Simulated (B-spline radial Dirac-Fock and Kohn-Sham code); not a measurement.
**X-ray lines that fill the 3d5/2 vacancy in Sg²⁺**

System: Sg²⁺, 1s2 2s2 2p6 3s2 3p6 3d10 4s2 4p6 4d10 4f14 5s2 5p6 5d10 5f14 6s2 6p6 6d3 7s1 (predicted ground configuration).

Input file task.json (cfg lists n, l and occupation; rrms is the nuclear radius in fm):

```json
{"items": [{
  "Z": 106,
  "q": 2,
  "cfg": [[1, 0, 2], [2, 0, 2], [2, 1, 6], [3, 0, 2], [3, 1, 6], [3, 2, 10], [4, 0, 2], [4, 1, 6], [4, 2, 10], [4, 3, 14], [5, 0, 2], [5, 1, 6], [5, 2, 10], [5, 3, 14], [6, 0, 2], [6, 1, 6], [6, 2, 3], [7, 0, 1]],
  "A": 269,
  "rrms": 5.9666,
  "do": ["binding", "quiet", "decay"],
  "holes": ["K", "L1", "L2", "L3", "M1", "M2", "M3", "M4", "M5", "N1", "N2", "N3", "N4", "N5", "N6", "N7"]
}]}
```

Launch: `python xray_run.py task.json out`

Level of theory: one-electron (LDA, Dirac) transition rates at Dirac-Fock energies; an atomic code on a B-spline grid.

| line | multipole | energy (eV) | width (meV) | share (%) |
| --- | --- | --- | --- | --- |
| Mζ1 (M5-N3) | E1 | 3605.2 | 10.1 | 2.40 |
| Mα2 (M5-N6) | E1 | 4506.4 | 17.5 | 4.13 |
| Mα1 (M5-N7) | E1 | 4531.6 | 342 | 81.1 |
| M5-O3 | E1 | 4932.1 | 2.60 | 0.615 |
| M5-P3 | E1 | 5260.1 | 0.438 | 0.104 |
| M5-O6 | E1 | 5263.5 | 2.39 | 0.566 |
| M5-O7 | E1 | 5267.1 | 46.7 | 11.1 |

The listed lines hold 100.0 % of the radiative rate. The radiative width is 0.422 eV in the length form and 0.423 eV in the velocity form; the two differ because the transition energies are not eigenvalue differences of the potential that gave the orbitals.

Values without a named source are computed, but for edge energies of neutral atoms, which are taken from tables.
